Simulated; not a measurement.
Results of a calculation; reference values are marked as such.
Ionisation of Bh+, [Rn] 5f14 6d4 7s2, to Bh2+, [Rn] 5f14 6d4 7s1, under several functionals. Scalar-relativistic Kohn-Sham, spin-unpolarised, spherical densities, finite nucleus; a radial shooting solver on a logarithmic mesh with Libxc functionals.

functional                                      E(Bh+) (hartree)  Exc (hartree)  IE (eV)  -e(HOMO) (eV)  <r> HOMO (bohr)  IE error (eV)
exchange-only PBE                                    -41472.5773      -617.8689   17.958         11.988            2.071         +0.458
LDA (Slater exchange, Perdew-Wang correlation)       -41459.9137      -605.5522   19.135         13.275            2.045         +1.635
PBE                                                  -41479.4904      -624.8631   18.822         13.001            2.049         +1.322
revPBE                                               -41480.2863      -625.6839   18.730         12.937            2.048         +1.230
MS2 meta-GGA                                         -41479.0757      -622.1095   18.833         13.061            2.045         +1.333
HCTH/407                                             -41498.5499      -644.6536   18.876         13.233            2.031         +1.376
r2SCAN                                               -41484.6868      -624.6292   18.891         13.095            2.040         +1.391
BLYP                                                 -41481.0289      -626.3364   18.764         12.862            2.055         +1.264
SOGGA                                                -41469.3283      -614.8226   18.765         12.960            2.046         +1.265

NIST Atomic Spectra Database: 17.5 eV (semi-empirical). Closest: exchange-only PBE. The Delta-SCF values span 1.18 eV, the total energies 38.64 hartree. The highest occupied level is 6d. Spin polarisation and multiplet splitting are left out, so open shells lie too high by an amount that depends on their filling. Spin-orbit splitting is averaged out at the scalar-relativistic level.

Beside tabulated values, note that spin-unpolarised runs miss the spin-polarisation part of the exchange energy of open shells, and scalar-relativistic runs lack spin-orbit coupling.

Time and hardware: 18 timed runs behind this took 0.21 to 0.26 s of wall time each (median 0.25 s), on one thread of Arm Neoverse N1. The hosts were shared, so the times are rough.
